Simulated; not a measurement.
Cf0.5+, configuration [He] 2s2 2p(up 3, down 2.5) 3s2 3p6 3d10 4s2 4p6 4d10 4f14 5s2 5p6 5d10 5f10 6s2 6p6 7s2 (fractional occupations, a model configuration).

Calculated with a radial shooting solver on a logarithmic mesh with Libxc functionals: scalar-relativistic Kohn-Sham, r2SCAN, spin-polarised, spherical densities, finite nucleus; open shells are filled with parallel spins first (spin-orbit coupling, left out, can overturn this in heavy ions); meta-GGA in the generalised Kohn-Sham scheme; Fermi nuclear charge, rms radius 5.84 fm (estimated from 0.836 A^(1/3) + 0.57 fm).

Energy parts (eV):
total: -885145.65
kinetic: 1071057.23
electron-nucleus: -2268330.90
Hartree: 326348.26
exchange-correlation: -14220.25

Orbitals (lengths in bohr, moments of r in powers of bohr; r(max) is where P^2 peaks):
orbital,occ.,eigenvalue (eV),r(max)
1s up,1,-135895.7,0.007209
1s down,1,-135882.5,0.007209
2s up,1,-26207.13,0.04363
2s down,1,-26187.95,0.04363
2p up,3,-21296.92,0.03798
2p down,2.5,-21275.85,0.03799
3s up,1,-6789.521,0.1238
3s down,1,-6786.844,0.1238
3p up,3,-5438.612,0.1280
3p down,3,-5435.465,0.1280
3d up,5,-4379.777,0.1049
3d down,5,-4376.162,0.1050
4s up,1,-1809.937,0.2745
4s down,1,-1809.059,0.2746
4p up,3,-1367.148,0.2959
4p down,3,-1366.324,0.2961
4d up,5,-959.3607,0.2980
4d down,5,-958.2836,0.2982
4f up,7,-539.5659,0.2559
4f down,7,-538.9096,0.2560
5s up,1,-419.1786,0.5621
5s down,1,-416.8860,0.5613
5p up,3,-278.7626,0.6263
5p down,3,-275.6693,0.6251
5d up,5,-139.7114,0.6974
5d down,5,-136.0783,0.6959
6s up,1,-64.6725,1.180
6s down,1,-62.0587,1.185
6p up,3,-31.1423,1.422
6p down,3,-29.4872,1.435
5f up,7,-11.8854,0.8524
5f down,3,-8.7407,0.8540
7s up,1,-7.3698,3.138
7s down,1,-7.1424,3.210

The highest occupied level is 7s down at -7.142 eV. The spin density at the nucleus is -178.7 e/bohr^3 (1s -699.5, 2s 409.3, 3s 34.2, 4s 67.1, 5s -95.3, 6s 91.0, 7s 14.5). The electron density at the nucleus is 1.15e+07 e/bohr^3 (large components only). Summed over all electrons, <r^2> = 82.26 bohr^2, which gives a Langevin (diamagnetic) susceptibility term of -65.2 x 10^-6 cm^3/mol.

Timing: the run behind this took 0.44 s of wall time on one thread (processor not recorded).
